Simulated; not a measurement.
Reaction (redistribution): `B[CH2][Al]([CH3])[SiH3]` + `NBF` → `[CH3][Al]([NH2])[SiH3]` + `BCBF`

Isolated molecules relaxed with PBE0-D4/def2-TZVP; ΔE leaves out vibrations. CCSD(T)/CBS adds triple-zeta CCSD(T) − MP2 to the extrapolated MP2 energy (def2 sets, frozen cores). This one scheme is used for every species. Functionals use def2-TZVPP. Each species was taken in one conformer, which may not be the lowest.

`B[CH2][Al]([CH3])[SiH3]`:

Z-matrix (Å, degrees):
```
C
Al 1 1.998
B 1 1.505 2 101.7
H 1 1.092 2 104.0 3 123.9
H 1 1.097 2 98.8 3 -119.6
Si 2 2.456 1 118.4 3 72.5
C 2 1.949 1 118.0 3 -110.7
H 3 1.201 1 120.9 2 92.2
H 3 1.201 1 120.7 2 -81.7
H 6 1.491 2 112.4 1 23.1
H 6 1.492 2 112.7 1 144.9
H 6 1.493 2 109.9 1 -96.1
H 7 1.092 2 113.2 1 169.6
H 7 1.096 2 110.0 1 -70.3
H 7 1.094 2 111.0 1 47.4
```

`NBF`:

Cartesian coordinates in Å:
```
N -0.255 0.093 0.676
B 0.252 -0.124 -0.600
F -0.013 0.760 -1.568
H -0.085 -0.539 1.437
H -0.819 0.893 0.911
H 0.920 -1.083 -0.857
```

`[CH3][Al]([NH2])[SiH3]`:

Cartesian coordinates in Å:
```
C 1.223 -1.536 0.531
Al 0.311 0.073 -0.093
N 1.241 1.352 -0.890
Si -2.098 0.480 0.146
H 0.816 -2.431 0.049
H 2.297 -1.509 0.332
H 1.085 -1.674 1.608
H 0.847 2.210 -1.241
H 2.235 1.334 -1.058
H -2.522 0.492 1.578
H -2.914 -0.578 -0.521
H -2.521 1.786 -0.440
```

`BCBF`:

```xyz
9

B    -0.363    0.257   -1.238
C    -0.563   -0.095    0.258
B     0.827   -0.184    0.957
F     1.281   -1.356    1.377
H     0.113    1.311   -1.547
H    -0.653   -0.518   -2.102
H    -1.010    0.801    0.719
H    -1.169   -0.983    0.440
H     1.536    0.766    1.138
```

```tsv
species	PBE0-D4 energy (Eh)
`B[CH2][Al]([CH3])[SiH3]`	-638.67650
`NBF`	-181.23491
`[CH3][Al]([NH2])[SiH3]`	-629.34335
`BCBF`	-190.54650
```

Question: Work out ΔE.

Answer: ΔE = (-629.34335) + (-190.54650) − (-638.67650) − (-181.23491) = 0.02156 Eh = +56.6 kJ/mol. CCSD(T)/CBS gives +48.6 kJ/mol.

Largest T1 diagnostic among the species: 0.013.

At CCSD(T), def2-SVP lies +6.5 kJ/mol from the extrapolated value and def2-TZVPP +1.1 kJ/mol. Leaving LDA and LC-ωPBE aside and taking each functional with its dispersion term where it has one, the values, not all of them listed here, spread over 10.4 kJ/mol, from ωB97X-V to PBE-D4. LDA lies +7.8 kJ/mol from PBE without D4.

Wall times of runs on species here (6 to 15 atoms): PBE-D4/def2-TZVPP single point (4 runs), 0.45 to 3.1 s each; LC-wPBE/def2-TZVPP single point (3 runs), 2.2 to 3.2 s each; CCSD(T)/def2-SVP single point (4 runs), 0.3 to 6.5 s each; wB97X-V/def2-TZVPP single point (4 runs), 1.1 to 9 s each; CCSD(T)/def2-TZVPP single point (4 runs), 3.1 s to 11 min each; PBE0-D4/def2-TZVP vibrational analysis (4 runs), 11 s to 3.8 min each. They ran on 2 to 4 threads of various AMD EPYC and Arm Neoverse processors (where recorded). Some hosts were shared with other jobs. The program was a development build.
